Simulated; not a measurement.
Reactions of `OCC[SiH2]O`.

Calculated with an electronic-structure code (gas phase, PBE0-D4/def2-TZVP geometries, no zero-point term in ΔE). CCSD(T)/CBS adds triple-zeta CCSD(T) − MP2 to the extrapolated MP2 energy (def2 sets, frozen cores). This one scheme is used for every species. DFT in def2-TZVPP. For Ga outer-core shells are correlated without core-valence functions, which leaves a few kJ/mol of doubt a bond. Scalar relativity is left out up to krypton. One conformer a species, not always the lowest. Close contacts that the SMILES don't draw, and that count in the energies: Ga···O 2.21 Å in `OC[CH2][GaH2]`.

| reaction | CCSD(T)/CBS(def2) (kcal/mol) |
| --- | --- |
| `OCC[SiH2]O` + CH₄ → `CCC[SiH2]O` + H₂O | -5.8 |
| `OCC[SiH2]O` → `OCCO` + `[SiH2]` | 98.6 |
| `OCC[SiH2]O` + NH₃ → `NC[SiH2]O` + CH₃OH | 16.4 |
| `OCC[SiH2]O` → `CO[SiH](C)O` | -34.2 |
| `OCC[SiH2]O` + `C[SiH2]N` → `C[SiH2]NCO` + `C[SiH2]O` | ? |
| `OCC[SiH2]O` + `[GaH3]` → `OC[CH2][GaH2]` + silanol | ? |
| `OCC[SiH2]O` + H₂ → `CC[SiH2]O` + H₂O | -22.3 |
| `OCC[SiH2]O` + CH₃NH₂ → `CNCO` + `C[SiH2]O` | 1.7 |
| `OCC[SiH2]O` → `C[SiH2]C(O)O` | 32.6 |
| `OCC[SiH2]O` → `CC(O)O[SiH3]` | ? |

Problem. Fill in the missing values. (An estimate is asked.)

Solution. The program gave: `OCC[SiH2]O` + `C[SiH2]N` → `C[SiH2]NCO` + `C[SiH2]O`: +3.2 kcal/mol; `OCC[SiH2]O` + `[GaH3]` → `OC[CH2][GaH2]` + silanol: -2.2 kcal/mol; `OCC[SiH2]O` → `CC(O)O[SiH3]`: +12.4 kcal/mol.

Largest T1 diagnostic: 0.014, for `[SiH2]`.

Wall-clock times of runs on species here (2 to 15 atoms): PBE0-D4/def2-TZVPP single point (22 runs), 0.05 to 13 s each on 2 to 4 threads, plus one NVIDIA H100 GPU for one of the runs; PBE0-D4/def2-TZVP vibrational analysis (15 runs), 0.15 s to 2.5 min each on 2 to 4 threads. They ran on various AMD EPYC, Arm Neoverse and Intel Xeon processors (where recorded). Some hosts and some GPUs were shared, so the times are rough. The program was a development build.
